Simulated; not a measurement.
Reactions of BGaH$_{6}$SSi (`B[S][GaH][SiH3]`).

Computed with an electronic-structure code on PBE0-D4/def2-TZVP structures; ΔE is electronic, products minus reactants. CCSD(T)/CBS adds triple-zeta CCSD(T) − MP2 to the extrapolated MP2 energy (def2 sets, frozen cores). This one scheme is used for every species. Double bonds are as drawn, so ΔE can hold a change between cis and trans. For Ga outer-core shells are correlated without core-valence functions, which leaves a few kJ/mol of doubt a bond. Scalar relativity is left out up to krypton. Each species was taken in one conformer, which may not be the lowest. Close contacts that the SMILES don't draw, and that count in the energies: O···B 1.68 Å in `BC(N)=O`.

```csv
reaction,CCSD/CBS(def2) (kcal/mol),CCSD(T)/CBS(def2) (kcal/mol)
`B[S][GaH][SiH3]` + `C[Si](F)([SiH3])[SiH3]` → `B[Si](C)(F)[SiH3]` + `[SiH3][S][GaH][SiH3]`,9.5,10.2
`B[S][GaH][SiH3]` + `BCS` → `[BH2][GaH][SiH3]` + `BSCS`,36.0,35.7
`B[S][GaH][SiH3]` + `B/C=C/[SiH3]` → `B/C=[CH]\[GaH][SiH3]` + `BS[SiH3]`,9.2,8.6
`B[S][GaH][SiH3]` + `FC[SiH2][SiH3]` → `BC(F)[SiH2][SiH3]` + `[SiH3][GaH][SH]`,16.1,16.0
`B[S][GaH][SiH3]` + `[CH3][ZnH]` → `[CH3][GaH][SiH3]` + `B[S][ZnH]`,-2.2,-1.8
`B[S][GaH][SiH3]` + `C=CCl` → `[SiH3][GaH2]` + `BSC(=C)Cl`,35.2,34.5
`B[S][GaH][SiH3]` + `N[SiH]1CN1` → `BN[SiH]1CN1` + `[SiH3][GaH][SH]`,-13.2,-12.8
`B[S][GaH][SiH3]` + NH₃ → `[NH2][GaH][SiH3]` + `BS`,8.3,8.6
`B[S][GaH][SiH3]` + `CB(C)[SiH3]` → `BB(C)C` + `[SiH3][S][GaH][SiH3]`,3.4,4.2
`B[S][GaH][SiH3]` + `NC=O` → `BC(N)=O` + `[SiH3][GaH][SH]`,17.3,16.9
```

Largest T1 diagnostic: 0.017, for `B[S][ZnH]`.

Wall-clock times of runs on species here (4 to 14 atoms): PBE0-D4/def2-TZVP relaxation (28 runs), 1.9 s to 1.9 min each on 2 to 4 threads, plus one NVIDIA H100 GPU for 3 of the runs; PBE0-D4/def2-TZVP vibrational analysis (22 runs), 7 s to 3.2 min each on 2 to 4 threads, plus one NVIDIA H100 GPU for one of the runs. They ran on various AMD EPYC, Arm Neoverse and Intel Xeon processors (where recorded). Some hosts and some GPUs were shared, so the times are rough. The program was a development build.
